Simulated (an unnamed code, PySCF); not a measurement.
Noncovalent pair: H2O (SMILES O) (first 3 atoms) with CHF3 (SMILES FC(F)F); geometry from B3LYP-D3(BJ)/def2-TZVP, rigid monomers moved along the line of their centres of mass till O1···H8 is 3.06 Å.
(charge 0, multiplicity 1):
```xyz
8

O      0.20833    -0.05705     0.03326
H      0.33080     0.77345    -0.43858
H      0.69397    -0.71782    -0.47160
F      0.62574     1.13476     4.54162
C      0.23423    -0.09558     4.16408
F     -0.88900    -0.39922     4.83601
F      1.18954    -0.96711     4.53438
H      0.07401    -0.13448     3.08756
```

Interaction energies are E(AB) − E(A) − E(B) at the monomers' geometry in the complex; basis-set methods are counterpoise corrected.

Cores are frozen in the correlated methods. CBS(a, b) extrapolates the correlation energy as X⁻³ and adds the Hartree–Fock energy of set b.

Run with the unnamed code (Gaussian basis) for Hartree–Fock, density functionals and correlated methods; PySCF for the dispersion terms. Each number belongs to the level named beside it.

PBE/def2-TZVPPD gives -1.89 kcal/mol for the interaction energy.

Question: Predict the shift from PBE, with its sign, for: PBE-D3(BJ)/def2-TZVPPD, r2SCAN/def2-TZVPPD, B3LYP/def2-TZVPPD, wB97M-V/def2-TZVPPD, MP2/CBS(aug-cc-pVDZ, aug-cc-pVTZ), MP2/CBS(aug-cc-pVDZ, aug-cc-pVTZ) + ΔCCSD(T)/aug-cc-pVDZ.

Answer: PBE-D3(BJ)/def2-TZVPPD -0.19; r2SCAN/def2-TZVPPD 0.06; B3LYP/def2-TZVPPD 0.09; wB97M-V/def2-TZVPPD -0.19; MP2/CBS(aug-cc-pVDZ, aug-cc-pVTZ) -0.21; MP2/CBS(aug-cc-pVDZ, aug-cc-pVTZ) + ΔCCSD(T)/aug-cc-pVDZ -0.23 kcal/mol. 2 of 6 lie above PBE; the widest gap is to MP2/CBS(aug-cc-pVDZ, aug-cc-pVTZ) + ΔCCSD(T)/aug-cc-pVDZ.

The unnamed code is an electronic-structure program.
